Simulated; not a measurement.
Species: U2+. Configuration: [Rn] 5f(up 1.5, down 1.5) 7s(up 1, down 0) (fractional occupations, a model configuration). All-electron calculation, scalar-relativistic Kohn-Sham, r2SCAN, spin-polarised, spherical densities, finite nucleus; meta-GGA in the generalised Kohn-Sham scheme; Fermi nuclear charge, rms radius 5.8571 fm. Program: a radial shooting solver on a logarithmic mesh with Libxc functionals.

X-ray form factor f0, the Fourier transform of the density (f0(0) = 90):

sin(theta)/lambda (1/angstrom),f0 (electrons)
0.05,88.820
0.1,85.721
0.15,81.594
0.2,77.146
0.25,72.759
0.3,68.625
0.4,61.380
0.5,55.372
0.6,50.232
0.8,41.815
1,35.386
1.25,29.196
1.5,24.278
2,17.598

The calculation behind this needed 0.27 s (wall time) on one thread (processor not recorded).
